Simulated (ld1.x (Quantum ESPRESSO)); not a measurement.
# lutetium: PAW pseudisation with PBEsol, scalar-relativistic reference atom.

ld1.x (Quantum ESPRESSO) 7.5 input, shortened:

```
&input
   title='Lu', zed=71., rel=1, dft='PBESOL', iswitch=3,
   config='[Xe] 4f14 5d1 6s2 6p0'
 /
 &inputp
   pseudotype=3, lpaw=.true., tm=.true., lloc=-1, rcloc=1.75,
   nlcc=.true., new_core_ps=.true.,
   which_augfun='PSQ', rmatch_augfun_nc=.true.
 /
8
5S  1  0   2.00   0.00  2.00  2.40  0.0
6S  2  0   2.00   0.00  2.00  2.40  0.0
5P  2  1   6.00   0.00  2.05  2.40  0.0
6P  3  1   0.00   0.00  2.05  2.40  0.0
4D  3  2  10.00   0.00  0.75  0.90  0.0
5D  4  2   1.00   0.00  0.75  0.90  0.0
4F  4  3  14.00   0.00  0.75  0.85  0.0
4F  4  3   0.00  -0.05  0.75  0.85  0.0
 &test
   configts(1)='4d10 4f14 5s2 5p6 5d1 6s2 6p0'
 /
```

All-electron outer shells of the reference configuration (PBEsol, scalar-relativistic, ld1.x):

```csv
shell,level (eV),outermost node (bohr),outermost maximum (bohr)
4s,-485.18,0.25,0.44
4p,-357.81,0.25,0.47
4d,-191.76,0.23,0.48
5s,-61.09,0.57,1.04
5p,-31.68,0.61,1.19
4f,-9.65,–,0.47
6s,-4.67,1.41,3.04
5d,-1.77,0.68,1.84
6p,-1.32,1.73,4.26
```

Q: Does the generator finish with these settings?

A: No. ld1.x (Quantum ESPRESSO) 7.5 stopped with "find_q: problem finding q": no Bessel wave vectors were found for the pseudised augmentation function at its matching radius.

Timing: the run behind this lasted 0.31 s of wall time on one thread (processor not recorded).
